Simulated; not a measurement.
At, 85 electrons, occupied as [Hg] 6p4.5 7s0.5 (fractional occupations, a model configuration). Method: scalar-relativistic Kohn-Sham, PBE, spin-polarised, spherical densities, point nucleus; open shells are filled with parallel spins first (spin-orbit coupling, left out, can overturn this in heavy ions); computed with a radial shooting solver on a logarithmic mesh with Libxc functionals.

Normalised radial functions P(r) = r R(r), r in bohr:

```
   r/bohr * 6s down, o 6p up (the largest magnitude, 0.846, reaches the edge; | marks zero, & curves that meet)
 0.001688                             o *
 0.002381                             o *
 0.003386                             o  *
 0.004776                             o  *
 0.006791                             |o *
 0.009579                             |o *
  0.01362                             |*o
  0.01921                            *|  o
  0.02732                          *  |  o
  0.03853                        *    |  o
  0.05479                          *  | o
  0.07729                           o |*
   0.1099                        o    |     *
    0.155                          o  |   *
   0.2204                        *    |  o
   0.3109                    *        |      o
   0.4421                             o  *
   0.6236                   o         |             *
   0.8867                     o       |  *
    1.261          *                  |       o
    1.779  *                          |                    o
    2.529           *                 |                     o
    3.567                      *      |            o
    5.072                            *|    o
    7.155                             *o
    10.17                             &
    14.35                             &
    20.41                             &
    28.78                             &
```

6s down: eigenvalue -20.734 eV, 5 radial nodes at r = 0.0176, 0.0714, 0.184, 0.410, 0.929 bohr, <r> = 1.93 bohr, 90 % of the charge inside 2.80 bohr. 6p up: eigenvalue -8.644 eV, 4 radial nodes at r = 0.0661, 0.189, 0.445, 1.07 bohr, <r> = 2.56 bohr, 90 % of the charge inside 3.80 bohr.

The run behind this needed 0.5 s (wall time) on one thread (processor not recorded).
